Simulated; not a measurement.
Cu(NH3)2(NCS)2 (C₂H₆CuN₄S₂). The state is a doublet with charge 0. Geometry r2SCAN-D4/def2-SVP, basis def2-TZVP.

```xyz
15

Cu    0.002    0.002    0.203
N    -0.759    1.420    1.568
H    -0.145    2.183    1.863
H    -1.226    1.074    2.409
H    -1.485    1.825    0.970
N     0.791   -1.390    1.581
H     1.487   -1.825    0.969
H     0.180   -2.133    1.928
H     1.297   -1.021    2.388
N     1.440   -0.395   -1.008
C     1.602   -0.395   -2.198
S     1.866   -0.402   -3.776
N    -1.462    0.372   -0.984
C    -1.647    0.353   -2.171
S    -1.942    0.333   -3.743
```

```tsv
run	HOMO (eV)	LUMO (eV)
A	-4.90	-4.48
B	-4.76	-4.19
C	-5.48	-3.86
D	-5.04	-4.15
E	-5.90	-3.42
```

No other spin state of charge 0 was run.

HOMO and LUMO are taken over both spins.

Problem. The runs used LDA (SPW92), PBE, PBE0, r2SCAN, r2SCANh. Estimate which is which.

Solution. A LDA (SPW92) (0 % exact exchange); B PBE (0 % exact exchange); C r2SCANh (10 % exact exchange); D r2SCAN (0 % exact exchange); E PBE0 (25 % exact exchange). Exact exchange lowers occupied and raises empty levels; among semilocal functionals meta-GGAs tend to open the gap a little, and such runs are hard to tell apart. The gap grows from 0.43 eV (LDA (SPW92)) to 2.47 eV (PBE0).

Run times: 5 timed runs behind this (inputs of 15 atoms) took 6.5 to 59 s of wall time each (median 33 s), on 4 threads of Arm Neoverse V2. Among them: r2SCAN-D4/def2-TZVP single point, 33 s. Launch command: `dft run in.yaml --threads 4 --pin off --events-out ev --progress --plain --max-ram 6963MiB`. The hosts were shared, so the times are rough. The program was a development build.
